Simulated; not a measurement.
`O[BH][SnH2][F]` + `CC(C)O[SiH3]` → `CC(C)[O][SnH2][F]` + `OB[SiH3]`  (redistribution)

Gas-phase electronic energies from the program, PBE0-D4/def2-TZVP geometries. CBS: MP2 limit from def2 TZ/QZ plus the TZ coupled-cluster correction, frozen cores. DFT in def2-TZVPP. def2 core potentials past Kr. For Sn outer-core shells are correlated without core-valence functions, which leaves a few kJ/mol of doubt a bond. One conformer a species, not always the lowest.

`O[BH][SnH2][F]`:

Z-matrix (Å, degrees):
```
Sn
B 1 2.268
F 1 1.976 2 88.0
H 1 1.707 2 122.7 3 104.9
H 1 1.707 2 122.7 3 -104.9
O 2 1.334 1 110.0 3 0.0
H 2 1.194 1 129.8 3 -180.0
H 6 0.975 2 112.4 1 0.0
```

`CC(C)O[SiH3]`:

```xyz
15

C    -1.451    1.172    0.236
C    -0.165    0.376    0.279
C    -0.123   -0.589    1.447
O    -0.055   -0.336   -0.948
Si    1.373   -0.734   -1.649
H    -1.450    1.856   -0.615
H    -1.576    1.754    1.151
H    -2.304    0.497    0.133
H     0.680    1.076    0.363
H     0.811   -1.156    1.457
H    -0.952   -1.297    1.377
H    -0.204   -0.051    2.394
H     2.246    0.468   -1.768
H     2.122   -1.760   -0.868
H     1.049   -1.275   -2.990
```

`CC(C)[O][SnH2][F]`:

```xyz
15

C     1.885   -0.518    0.364
C     0.553    0.125    0.043
C     0.008    0.930    1.207
O    -0.349   -0.918   -0.307
Sn   -1.882   -0.588   -1.456
F    -3.089    0.521   -0.446
H     2.626    0.238    0.631
H     1.771   -1.206    1.206
H     2.256   -1.084   -0.492
H     0.694    0.802   -0.817
H     0.700    1.731    1.482
H    -0.132    0.280    2.074
H    -0.958    1.378    0.962
H    -1.425    0.383   -2.776
H    -2.658   -2.076   -1.674
```

`OB[SiH3]`:

```xyz
8

O    -0.780    1.501   -0.706
B    -0.356    0.220   -0.752
Si    0.532   -0.594    0.878
H    -1.189    1.802   -1.523
H    -0.515   -0.416   -1.764
H     1.902   -1.063    0.520
H    -0.236   -1.794    1.319
H     0.642    0.343    2.029
```

Task: Is it downhill or uphill in electronic energy at CCSD(T)/CBS, and by how much? (An estimate is asked.)

Result: Computed: Uphill: ΔE = +0.87 eV.

Task: What do these levels give: PBE-D4, r2SCAN-D4, PBE0-D4, SCS-MP2/def2-TZVPP, HF/CBS(def2), MP2/CBS(def2)? (Estimate.)

Result: the program gave: PBE-D4 0.84, r2SCAN-D4 0.92, PBE0-D4 0.89, SCS-MP2/def2-TZVPP 0.92, HF/CBS(def2) 0.91, MP2/CBS(def2) 0.93 eV.

Largest T1 diagnostic among the species: 0.015.

From PBE to PBE0 (25 % exact exchange), in def2-TZVPP and without D4, ΔE moves by +0.05 eV.

Wall-clock times of runs on species here (8 to 15 atoms): PBE-D4/def2-TZVPP single point (4 runs), 1.8 to 14 s each on 2 to 4 threads, plus one NVIDIA H100 GPU for one of the runs; r2SCAN-D4/def2-TZVPP single point (4 runs), 3.8 to 12 s each on 2 to 4 threads, plus one NVIDIA H100 GPU for one of the runs; PBE0-D4/def2-TZVP relaxation (4 runs), 19 to 78 s each on 2 to 4 threads, plus one NVIDIA H100 GPU for one of the runs; PBE0-D4/def2-TZVP vibrational analysis (3 runs), 57 s to 4.1 min each on 2 to 4 threads. They ran on various AMD EPYC and Arm Neoverse processors. The hosts and some GPUs were shared, so the times are rough. The program was a development build.
